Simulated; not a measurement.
Reactions of trimethylsilane.

Calculated with an electronic-structure code (gas phase, PBE0-D4/def2-TZVP geometries, no zero-point term in ΔE). CCSD(T)/CBS adds triple-zeta CCSD(T) − MP2 to the extrapolated MP2 energy (def2 sets, frozen cores). This one scheme is used for every species. DFT in def2-TZVPP. B3LYP here is the variant with VWN-RPA as its local correlation; programs differ in this. Open shells (•) are unrestricted, without spin–orbit coupling. def2 core potentials past Kr. For Ga, I outer-core shells are correlated without core-valence functions, which leaves a few kJ/mol of doubt a bond. Scalar relativity is left out up to krypton. Each species was taken in one conformer, which may not be the lowest.

| reaction | PBE0-D4 (kcal/mol) | B3LYP-D4 (kcal/mol) | PBE-D4 (kcal/mol) | CCSD(T)/CBS(def2) (kcal/mol) |
| --- | --- | --- | --- | --- |
| trimethylsilane → CH₄ + `C[Si]C` | 56.0 | 52.1 | 52.9 | 53.9 |
| trimethylsilane + `[NH2][AlH2]` → `C[SiH](C)[NH][AlH2]` + CH₄ | -15.0 | -16.3 | -14.4 | -16.0 |
| trimethylsilane → `[CH3]`• + `C[SiH]C`• | 92.1 | 90.9 | 92.1 | 95.8 |
| trimethylsilane + dimethylamine → `CN(C)[SiH](C)C` + CH₄ | -12.7 | -14.4 | -12.5 | -13.6 |
| trimethylsilane + `O[Si]1(F)CO1` → `CO[Si]1(F)CO1` + `C[SiH2]C` | 24.1 | 22.3 | 23.7 | 24.6 |
| trimethylsilane + HI → `C[SiH](C)I` + CH₄ | -25.4 | -24.8 | -24.8 | -25.7 |
| trimethylsilane + `[NH2][GaH2]` → `C[SiH](C)[NH][GaH2]` + CH₄ | -15.5 | -17.2 | -15.0 | -16.7 |
| trimethylsilane + silanol → `C[SiH](C)O[SiH3]` + CH₄ | -28.3 | -31.3 | -27.2 | -30.0 |
| trimethylsilane → `C[SiH2]C` + `[CH2]` (triplet) | 113.8 | 112.4 | 115.7 | 114.4 |
| trimethylsilane → ethane + `C[SiH]` | 69.0 | 65.0 | 66.5 | 66.9 |

Largest T1 diagnostic: 0.014, for `[NH2][GaH2]`.

Wall times of runs on species here (2 to 19 atoms): PBE-D4/def2-TZVPP single point (21 runs), 0.3 to 8.5 s each on 2 to 4 threads, plus one NVIDIA H100 GPU for 3 of the runs; PBE0-D4/def2-TZVP vibrational analysis (17 runs), 1.7 s to 4.5 min each on 2 to 4 threads, plus one NVIDIA H100 GPU for one of the runs. They ran on various AMD EPYC and Arm Neoverse processors (where recorded). Some hosts and some GPUs were shared, and the program was a development build.
